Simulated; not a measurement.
Total energies of Cd(vinyl)2 (C4H6Cd) from the program at PBE-D4/def2-TZVP, gas phase (1 Eh = 27.2114 eV = 2625.5 kJ/mol). The reference geometry is relaxed at PBE0-D4/def2-SVP.

Cartesian coordinates in Å:
```
Cd -0.445 0.169 -0.103
C -0.154 1.730 1.265
C 0.467 1.594 2.445
H -0.521 2.737 1.021
H 0.877 0.639 2.798
H 0.603 2.439 3.134
C -0.713 -1.399 -1.467
C 0.247 -1.867 -2.277
H -1.694 -1.890 -1.541
H 1.265 -1.459 -2.296
H 0.067 -2.693 -2.979
```

| state | geometry | energy (Eh) |
| --- | --- | --- |
| charge 0 singlet | reference | -323.57007 |
| charge 1 doublet | reference | -323.25105 |
| charge 1 doublet | relaxed at PBE0-D4/def2-SVP | -323.26446 |
| free Cd atom (singlet) | – | -167.78889 |
| free C atom (triplet) | – | -37.79597 |
| free H atom (doublet) | – | -0.49962 |

In the def2 sets Cd takes a core potential; there is no spin–orbit coupling.

Problem. Work out the vertical ionisation energy to the doublet.

Solution. E(charge 1 doublet) − E(charge 0 singlet) = -323.25105 − (-323.57007) = 0.31902 Eh = 8.68 eV. For comparison, −ε of the highest occupied level is 5.99 eV at this level, 2.69 eV less.

Problem. How much does the charge 1 doublet relax, and what is the adiabatic ionisation energy?

Solution. Relaxation: -323.25105 − (-323.26446) = 0.01341 Eh = 0.36 eV. Adiabatic ionisation energy: 0.30561 Eh = 8.32 eV, without zero-point energy. 

Problem. What is the binding energy per atom against free atoms?

Solution. Atoms: 1 × (-167.78889) + 4 × (-37.79597) + 6 × (-0.49962) = -321.97049 Eh. Binding: -321.97049 − (-323.57007) = 1.59958 Eh = 43.53 eV, or 3.96 eV for each of 11 atoms (no zero-point energy, no counterpoise term).

Time and hardware: 3 timed runs behind this (PBE-D4/def2-TZVP single point; inputs of 11 atoms) took 1.6 to 3.7 s of wall time each, on 4 threads of Arm Neoverse V1. Launch command: `dft run in.yaml --threads 4 --pin off --events-out ev --progress --plain --max-ram 3916MiB`. The hosts were shared, and the program was a development build.
